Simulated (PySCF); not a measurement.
Structure with atom numbers: `[CH3:1][S:2](=[O:3])(=[O:4])[c:5]1[cH:6][cH:7][cH:8][s:9]1` (H(Xn): hydrogen on atom n).

Geometry: PBE0-D3(BJ)/def2-TZVP; GIAO shifts from PySCF 2.14.0 with density-fitted response routines, gas phase, non-relativistic, averaged over equivalent atoms.

At PBE0/pcSseg-2 (422 basis functions, 3.5 min wall time (6.9 min CPU) on 2 threads of an Intel Xeon, shared host):
```
atoms  δ (ppm)
   C5    156.2
   C8    144.8
   C6    143.8
   C7    135.9
   C1     48.0
   S2    313.4
   S9    263.1
O3/O4    213.5
H(C6)     7.94
H(C8)     7.76
H(C7)     7.34
H(C1)     2.67
```

Scale: TMS for $^{13}$C (σ = 186.03 ppm), $^{1}$H (σ = 31.52 ppm); $^{33}$S (σ = 512.98 ppm) vs CS2; H2O for $^{17}$O (σ = 329.54 ppm) (reference shieldings calculated alike).

Q: Predict the values at KT3/pcSseg-2 on the same geometry.

A: 
```csv
atoms,δ at KT3/pcSseg-2,change
C5,143.9,-12.3
C8,130.9,-13.9
C6,130.7,-13.1
C7,124.8,-11.1
C1,46.4,-1.6
S2,295.8,-17.6
S9,245.7,-17.4
O3/O4,215.1,+1.6
H(C6),7.71,-0.23
H(C8),7.51,-0.25
H(C7),7.20,-0.14
H(C1),2.72,+0.05
```

Referencing at the same level of theory: TMS for $^{13}$C (σ = 183.24 ppm), $^{1}$H (σ = 31.63 ppm); CS2 for $^{33}$S (σ = 535.12 ppm); $^{17}$O (σ = 325.30 ppm) vs H2O.

The largest change is at S2 (sulfone sulfur). Cost: 422 basis functions, 3.7 min wall time (7.2 min CPU) on 2 threads of an Intel Xeon, shared host. The order of the carbon signals is the same at both levels.

Experimental scales use liquid or dissolved standards, which lie at an offset from isolated H2O (liquid H2O: subtract about 36 ppm).
